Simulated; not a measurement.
Basis sets compared for trans-[FeF2(en)2]+ (C4H16F2FeN4⁺). Total charge 1; sextet. Geometry PBE-D4/def2-SVP. The program on 2 threads of AMD EPYC 7R13 on a shared host and a share (18 GiB) of an NVIDIA H100 80GB HBM3; times are rough, and most runs start from earlier orbitals.

```xyz
27

C    -2.7554    0.6118    1.1303
C    -2.9698   -0.0857   -0.2092
C     2.6926   -0.0097   -1.2724
C     2.9912   -0.5298    0.1301
F    -0.0530   -1.8208    0.3520
F     0.1338    1.8477    0.0795
Fe    0.0277    0.0090    0.1482
N    -1.5020    0.1247    1.7452
N    -1.8128    0.1737   -1.0943
N     1.3013   -0.3510   -1.6424
N     2.0316    0.0582    1.0891
H    -1.5930   -0.8506    2.0675
H    -1.2402    0.7043    2.5539
H    -3.6393    0.4521    1.7843
H    -2.6457    1.7053    0.9773
H    -3.0344   -1.1837   -0.0603
H    -3.9300    0.2464   -0.6589
H    -1.7872    1.1625   -1.3884
H    -1.8670   -0.4070   -1.9416
H     1.1952   -1.3679   -1.7820
H     1.0333    0.1180   -2.5178
H     3.4345   -0.4168   -1.9925
H     2.7802    1.0966   -1.2945
H     2.8599   -1.6311    0.1640
H     4.0471   -0.3100    0.3969
H     2.2093    1.0638    1.2332
H     2.0922   -0.4102    2.0031
```

Single mean-field runs in def2-TZVP are fitted with def2-universal-jkfit.

```tsv
level	functions	energy (Eh)	HOMO (eV)	LUMO (eV)	wall time
PBE-D4/def2-SVP	251	-1842.9314	-8.37	-8.15	6 s
PBE0-D4/def2-SVP	251	-1842.9908	-10.99	-6.61	7 s
```

Task: Estimate the rows for PBE-D4/def2-TZVP (with forces), PBE0-D4/def2-TZVP.

Result: 
```json
{"level": "PBE-D4/def2-TZVP (with forces)", "functions": "451", "energy (Eh)": "-1843.7734", "HOMO (eV)": "-8.60", "LUMO (eV)": "-8.36", "wall time": "11 s"}
{"level": "PBE0-D4/def2-TZVP", "functions": "451", "energy (Eh)": "-1843.8215", "HOMO (eV)": "-11.12", "LUMO (eV)": "-6.69", "wall time": "8.5 s"}
```
